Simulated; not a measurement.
Species: the nickel ion Ni+. Configuration: [Ar] 3d8.75 4p0.25 (fractional occupations, a model configuration). Calculated with a radial shooting solver on a logarithmic mesh with Libxc functionals: scalar-relativistic Kohn-Sham, r2SCAN, spin-unpolarised, spherical densities, finite nucleus; meta-GGA in the generalised Kohn-Sham scheme; Fermi nuclear charge, rms radius 3.7757 fm.

Normalised radial functions P(r) = r R(r), r in bohr:

r              3p
0.001798   0.0009
0.00206    0.0012
0.002379   0.0016
0.002725   0.0020
0.003147   0.0026
0.003606   0.0034
0.004164   0.0045
0.004771   0.0057
0.00551    0.0075
0.006313   0.0096
0.00729    0.0126
0.008352   0.0162
0.009646   0.0210
0.01105    0.0269
0.01276    0.0348
0.01462    0.0443
0.01689    0.0569
0.01935    0.0719
0.02234    0.0915
0.0256     0.1144
0.02956    0.1438
0.03387    0.1771
0.0388     0.2163
0.04481    0.2644
0.05134    0.3158
0.0593     0.3756
0.06793    0.4354
0.07846    0.4990
0.08989    0.5549
0.1038     0.6031
0.1189     0.6308
0.1374     0.6319
0.1574     0.5972
0.1817     0.5139
0.2082     0.3860
0.2405     0.1980
0.2755    -0.0234
0.3182    -0.2905
0.3645    -0.5539
0.421     -0.8156
0.4823    -1.0199
0.557     -1.1642
0.6381    -1.2170
0.7311    -1.1869
0.8443    -1.0776
0.9673    -0.9225
1.117     -0.7311
1.28      -0.5494
1.478     -0.3768
1.693     -0.2444
1.956     -0.1413
2.241     -0.0766
2.588     -0.0358
2.965     -0.0155
3.424     -0.0055
3.923     -0.0018
4.53      -0.0004
5.19      -0.0001
5.994     0.0000
6.867     0.0000
7.931     0.0000
9.086     0.0000
10.49     0.0000
12.02     0.0000

3p: eigenvalue -78.699 eV, 1 radial node at r = 0.272 bohr, <r> = 0.784 bohr, 90 % of the charge inside 1.21 bohr.

Cost: the calculation behind this needed 0.14 s on one thread (processor not recorded).
